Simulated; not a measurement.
Ionisation ladder of polonium, from Po XXIII to Po XLIV. Each ion is in the ground configuration listed by NIST, and IE = E(next ion) - E(this ion). All-electron calculation, scalar-relativistic Kohn-Sham, PBE, spin-unpolarised, spherical densities, point nucleus. Program: a radial shooting solver on a logarithmic mesh with Libxc functionals.

| species | configuration | E (hartree) | IE, Delta-SCF (eV) | -e(HOMO) (eV) | HOMO | <r> HOMO (bohr) | IE, NIST (eV) | kind | error (eV) |
|---|---|---|---|---|---|---|---|---|---|
| Po XXIII | [Kr] 4d10 4f14 5s2 | -22003.9319 | 659.81 | 644.84 | 5s | 0.737 | 670 | theory | -10.2 |
| Po XXIV | [Kr] 4d10 4f14 5s1 | -21979.6843 | 690.69 | 675.57 | 5s | 0.732 | 700 | theory | -9.3 |
| Po XXV | [Kr] 4d10 4f14 | -21954.3017 | 786.41 | 760.98 | 4f | 0.407 | 740 | theory | +46.4 |
| Po XXVI | [Kr] 4d10 4f13 | -21925.4015 | 838.39 | 812.38 | 4f | 0.401 | 800 | theory | +38.4 |
| Po XXVII | [Kr] 4d10 4f12 | -21894.5911 | 891.55 | 864.97 | 4f | 0.395 | 870 | theory | +21.6 |
| Po XXVIII | [Kr] 4d10 4f11 | -21861.8271 | 945.88 | 918.73 | 4f | 0.390 | 930 | theory | +15.9 |
| Po XXIX | [Kr] 4d10 4f10 | -21827.0668 | 1001.3 | 973.64 | 4f | 0.385 | 990 | theory | +11.3 |
| Po XXX | [Kr] 4d10 4f9 | -21790.2680 | 1057.9 | 1029.7 | 4f | 0.380 | 1060 | theory | -2.1 |
| Po XXXI | [Kr] 4d10 4f8 | -21751.3893 | 1115.7 | 1086.9 | 4f | 0.375 | 1120 | theory | -4.3 |
| Po XXXII | [Kr] 4d10 4f7 | -21710.3897 | 1174.5 | 1145.2 | 4f | 0.371 | 1180 | theory | -5.5 |
| Po XXXIII | [Kr] 4d10 4f6 | -21667.2288 | 1234.4 | 1204.5 | 4f | 0.366 | 1250 | theory | -15.6 |
| Po XXXIV | [Kr] 4d10 4f5 | -21621.8667 | 1295.3 | 1265.0 | 4f | 0.362 | 1320 | theory | -24.7 |
| Po XXXV | [Kr] 4d10 4f4 | -21574.2638 | 1357.4 | 1326.5 | 4f | 0.358 | 1380 | theory | -22.6 |
| Po XXXVI | [Kr] 4d10 4f3 | -21524.3813 | 1420.5 | 1389.1 | 4f | 0.354 | 1440 | theory | -19.5 |
| Po XXXVII | [Kr] 4d10 4f2 | -21472.1805 | 1484.6 | 1452.7 | 4f | 0.350 | 1510 | theory | -25.4 |
| Po XXXVIII | [Kr] 4d10 4f1 | -21417.6233 | 1549.7 | 1517.4 | 4f | 0.346 | 1570 | theory | -20.3 |
| Po XXXIX | [Kr] 4d10 | -21360.6721 | 1880.3 | 1850.6 | 4d | 0.366 | 1865 | theory | +15.3 |
| Po XL | [Kr] 4d9 | -21291.5735 | 1942.6 | 1912.6 | 4d | 0.363 | 1923 | theory | +19.6 |
| Po XLI | [Kr] 4d8 | -21220.1848 | 2005.5 | 1975.2 | 4d | 0.361 | 1986 | theory | +19.5 |
| Po XLII | [Kr] 4d7 | -21146.4845 | 2069.0 | 2038.4 | 4d | 0.358 | 2052 | theory | +17.0 |
| Po XLIII | [Kr] 4d6 | -21070.4511 | 2133.0 | 2102.2 | 4d | 0.356 | 2115 | theory | +18.0 |
| Po XLIV | [Kr] 4d5 | -20992.0635 | 2197.7 | 2166.6 | 4d | 0.354 | 2177 | theory | +20.7 |

Reference values: NIST Atomic Spectra Database (exp. = measured, semi-emp. = semi-empirical, theory = theoretical value adopted there). The ionisation energy per charge of the ion left behind rises most, in proportion, at Po XXXIX ([Kr] 4d10), from 40.782 to 48.212 eV. Spin polarisation and multiplet splitting are left out, so open shells lie too high by an amount that depends on their filling. Spin-orbit splitting is averaged out at the scalar-relativistic level.

Beside tabulated values, note that spin-unpolarised runs miss the spin-polarisation part of the exchange energy of open shells, and scalar-relativistic runs lack spin-orbit coupling.

Cost: 23 timed runs behind this needed 0.1 to 0.14 s of wall time each (median 0.12 s), on one thread (processor not recorded).
